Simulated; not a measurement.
Trend from Tl to U: ionisation energy by Delta-SCF between NIST ground configurations, and size. Method: Dirac Kohn-Sham, PBEsol, spin-unpolarised, spherical densities, point nucleus; open shells fill j = l - 1/2 first; computed with a radial shooting solver on a logarithmic mesh with Libxc functionals.

| species | configuration | IE (eV) | NIST (eV) | kind | outermost | <r> outermost (bohr) | r at 0.001 e/bohr^3 (bohr) |
|---|---|---|---|---|---|---|---|
| Tl | [Hg] 6p1 | 5.953 | 6.108 | exp. | 6p1/2 | 3.43 | 4.51 |
| Pb | [Hg] 6p2 | 7.398 | 7.417 | exp. | 6p1/2 | 3.07 | 4.61 |
| Bi | [Hg] 6p3 | 6.937 | 7.286 | exp. | 6p3/2 | 3.24 | 4.69 |
| Po | [Hg] 6p4 | 8.231 | 8.418 | exp. | 6p3/2 | 2.97 | 4.69 |
| At | [Hg] 6p5 | 9.484 | 9.318 | exp. | 6p3/2 | 2.76 | 4.64 |
| Rn | [Rn] | 10.716 | 10.749 | exp. | 6p3/2 | 2.59 | 4.57 |
| Fr | [Rn] 7s1 | 3.971 | 4.073 | exp. | 7s1/2 | 5.49 | 4.91 |
| Ra | [Rn] 7s2 | 5.469 | 5.278 | exp. | 7s1/2 | 4.72 | 5.52 |
| Ac | [Rn] 6d1 7s2 | 5.365 | 5.380 | exp. | 7s1/2 | 4.34 | 5.53 |
| Th | [Rn] 6d2 7s2 | 6.458 | 6.307 | exp. | 7s1/2 | 4.07 | 5.45 |
| Pa | [Rn] 5f2 6d1 7s2 | 5.664 | 5.9 | semi-emp. | 7s1/2 | 4.14 | 5.41 |
| U | [Rn] 5f3 6d1 7s2 | 5.697 | 6.194 | exp. | 7s1/2 | 4.07 | 5.36 |

Reference values: NIST Atomic Spectra Database (exp. = measured, semi-emp. = semi-empirical, theory = theoretical value adopted there). Spin polarisation and multiplet splitting are left out, so open shells lie too high by an amount that depends on their filling.

Beside tabulated values, note that spin-unpolarised runs miss the spin-polarisation part of the exchange energy of open shells.

Run times: 24 timed runs behind this needed 0.2 to 0.25 s of wall time each (median 0.22 s), on one thread (processor not recorded).
